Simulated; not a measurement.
A set of 12 reactions (substitution), with CCSD(T)/CBS values in kJ/mol:

```tsv
reaction	ΔE
`C/C(=C/F)CO` + `BN` → `BN/C(C)=C\F` + CH₃OH	20.4
`BC(O)CC` + HCl → `CCC(O)Cl` + BH₃	45.2
`CB[SiH2][SiH2]Cl` + `O[AsH][SiH3]` → `CO[AsH][SiH3]` + `B[SiH2][SiH2]Cl`	114.8
`C[Se][GaH][F]` + `NC(O)(O)F` → `COC(N)(O)F` + `[F][GaH][SeH]`	42.0
`OC(=S)OC[SiH3]` + `[SH][GaH2]` → `[SiH3]C[S][GaH2]` + `OC(O)=S`	-45.2
`O[SiH2]SC[SiH3]` + `OBF` → `FBOC[SiH3]` + `O[SiH2]S`	48.8
`[CH3][Ga]([CH3])[C]#N` + `OCF` → `N#COCF` + `[CH3][GaH][CH3]`	171.6
`[CH3][GaH][NH2]` + `[SH][Al]([Cl])[Cl]` → `C[S][Al]([Cl])[Cl]` + `[NH2][GaH2]`	55.4
`C[SiH2][SiH2]F` + `CC(=N)O` → `C/N=C(\C)O` + `F[SiH2][SiH3]`	72.8
`C=C(F)[SiH3]` + HBr → `C=C([SiH3])Br` + H–F	-38.7
`CC(Br)BS` + HCl → `CC(Cl)BS` + HBr	16.9
`B/C(C)=C/C` + `[Cl][Al]([Cl])[SeH]` → `C[Se][Al]([Cl])[Cl]` + `B/C=C/C`	8.1
```

Program: an electronic-structure code. Geometries: PBE0-D4/def2-TZVP. ΔE: electronic, gas phase. CCSD(T)/CBS adds triple-zeta CCSD(T) − MP2 to the extrapolated MP2 energy (def2 sets, frozen cores). This one scheme is used for every species. Double bonds are as drawn, so ΔE can hold a change between cis and trans. DFT in def2-TZVPP. B3LYP here is the variant with VWN-RPA as its local correlation; programs differ in this. For As, Br, Ga, Se outer-core shells are correlated without core-valence functions, which leaves a few kJ/mol of doubt a bond. Scalar relativity is left out up to krypton. One conformer a species, not always the lowest. Close contacts that the SMILES don't draw, and that count in the energies: O···B 1.67 Å in `BC(O)CC`; Cl···B 2.28 Å in `B[SiH2][SiH2]Cl`.

Task: Give the mean, mean absolute and largest difference (level minus CCSD(T)/CBS, kJ/mol) for: PBE-D4, r2SCAN-D4, PBE0-D4, B3LYP-D4, ωB97X-V, ωB97M-V, B2PLYP, PBE, r2SCAN, B3LYP, SCS-MP2/def2-TZVPP, CCSD(T)/def2-TZVPP, MP2/CBS(def2), CCSD/CBS(def2). (Best estimate.)

Result: The calculation gave: 
```
             level  mean  mean absolute  largest
            PBE-D4  -3.0            7.2    -28.1
         r2SCAN-D4  -1.1            5.5    -21.1
           PBE0-D4  -1.9            4.9    -21.0
          B3LYP-D4  -3.0            6.5    -17.9
           ωB97X-V  -1.8            6.7     19.8
           ωB97M-V  -0.3            4.9     16.9
            B2PLYP  -1.2            4.8     13.1
               PBE  -2.5            8.2    -28.4
            r2SCAN  -1.1            5.7    -21.3
             B3LYP  -2.1            8.8     24.8
SCS-MP2/def2-TZVPP  -0.9            2.0      3.4
CCSD(T)/def2-TZVPP   0.0            2.6      5.0
     MP2/CBS(def2)   0.6            4.5    -15.3
    CCSD/CBS(def2)   0.5            2.0      5.3
```

The largest T1 diagnostic in the set is 0.016, for `OC(O)=S` (customary mark 0.02).

CCSD(T)/CBS is a level of theory with its own doubt, and the functionals carry their triple-zeta basis error, so these figures describe this set and don't rank the functionals.

Wall times of runs on species here (2 to 14 atoms): PBE-D4/def2-TZVPP single point (46 runs), 0.2 to 11 s each on 2 to 4 threads, plus one NVIDIA H100 GPU for one of the runs; B3LYP-D4/def2-TZVPP single point (46 runs), 0.25 to 25 s each on 2 to 4 threads, plus one NVIDIA H100 GPU for one of the runs; B97M-V/def2-TZVPP single point (33 runs), 0.45 to 26 s each on 2 to 4 threads; wB97X-V/def2-TZVPP single point (46 runs), 0.4 to 26 s each on 2 to 4 threads, plus one NVIDIA H100 GPU for one of the runs; PBE0-D4/def2-TZVP relaxation (46 runs), 0.65 s to 2.6 min each on 2 to 4 threads, plus one NVIDIA H100 GPU for 3 of the runs; PBE0-D4/def2-TZVP vibrational analysis (32 runs), 1.2 s to 13 min each on 2 to 4 threads, plus one NVIDIA H100 GPU for one of the runs. They ran on various AMD EPYC, Arm Neoverse and Intel Xeon processors (where recorded). Some hosts and some GPUs were shared, so the times are rough. The program was a development build.
